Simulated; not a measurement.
Species: Mg. Configuration: [Ne] 3s2.

Calculated with a radial shooting solver on a logarithmic mesh with Libxc functionals: non-relativistic Kohn-Sham, TPSS, spin-polarised, spherical densities, point nucleus; meta-GGA in the generalised Kohn-Sham scheme.

Energy parts (hartree):
part                      energy
total                 -200.09278
kinetic                199.72946
electron-nucleus      -479.17330
Hartree                 95.80451
exchange-correlation   -16.45345

Orbitals (lengths in bohr, moments of r in powers of bohr; <r^-3> diverges for s and p1/2; r(max) is where P^2 peaks):
orbital  occ.  eigenvalue (hartree)     <r>   <1/r>   r(max)  <r^-3>
1s          2             -46.42018  0.1308   11.59  0.08541       -
2s          2              -2.97140  0.6967   2.096   0.5460       -
2p          6              -1.73155  0.6885   1.954   0.4776   25.36
3s          2              -0.17478   3.177  0.4138    2.601       -
3p          0              -0.04854   4.569  0.2882    3.494  0.5837

The highest occupied level is 3s at -4.756 eV. The electron density at the nucleus is 1095 e/bohr^3. Summed over all electrons, <r^2> = 28.45 bohr^2, which gives a Langevin (diamagnetic) susceptibility term of -22.5 x 10^-6 cm^3/mol. The density falls to 0.001 e/bohr^3 at r = 4.54 bohr. For comparison, the ionisation energy in NIST's Atomic Spectra Database is 7.646 eV (measured). In exact Kohn-Sham theory the highest level is minus the ionisation energy, but local and semilocal functionals leave it too shallow, through self-interaction and a potential that decays too fast; potentials with the right tail come closer. Virial ratio -V/T = 2.00182.

The calculation behind this took 0.17 s of wall time on one thread (processor not recorded).
